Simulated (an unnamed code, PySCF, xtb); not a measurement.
Gas-phase reaction R1 → P1, each structure at its B3LYP-D3(BJ)/def2-TZVP stationary point, reached from a drawn start; harmonic modes at that level show minima.
R1, FH7OSiSn (SMILES F.[SiH3][O][SnH3]) (charge 0, multiplicity 1):
```
atom    x (Å)    y (Å)    z (Å)
----  -------  -------  -------
Si    -1.7035  -0.3595   0.1278
O     -0.1696   0.0943  -0.2697
Sn     1.5861  -0.0514   0.7015
H     -2.1417   0.3251   1.3689
H     -2.5948   0.0115  -0.9914
H     -1.7679  -1.8234   0.3591
H      1.1823  -0.8197   2.1725
H      2.5572  -1.0014  -0.3192
H      2.1003   1.5570   0.8917
F      0.7120   1.2436  -2.3769
H      0.2396   0.8238  -1.6644
```
P1, FH7OSiSn (SMILES O[SiH3].[F][SnH3]) (charge 0, multiplicity 1):
```xyz
11

F     -0.0761    -0.8848    -1.8241
Sn    -1.8856    -0.4720    -1.1704
H     -2.1003     1.1785    -1.5103
H     -1.8495    -0.8939     0.4758
H     -2.8470    -1.5088    -2.1251
Si     1.5918     0.4518     1.3991
O      0.8637     0.8692    -0.0192
H      3.0478     0.2234     1.2292
H      0.9969    -0.7818     1.9744
H      1.3695     1.5800     2.3272
H      0.8888     0.2382    -0.7566
```

P less R. No zero-point or thermal terms; no spin–orbit coupling. One arrangement of each flexible species, with no search for the lowest. No counterpoise correction.

Programs: unnamed code (Gaussian basis) for Hartree–Fock, density functionals and correlated methods; PySCF for the D3/D4 terms; xtb for the GFN methods. No computed number here is a measurement. Elements past Kr take the def2 small-core potentials, without spin–orbit coupling.

One of these levels gives -14.4 kJ/mol for the reaction energy. Which?
A) r2SCAN-D4/def2-TZVPPD
B) SVWN5/def2-TZVPPD
C) GFN2-xTB
D) B97M-V/def2-TZVPPD

A, r2SCAN-D4/def2-TZVPPD. The others give -70.9 (GFN2-xTB), -5.0 (SVWN5/def2-TZVPPD), -21.0 (B97M-V/def2-TZVPPD)

The unnamed code is a program for electronic structure.
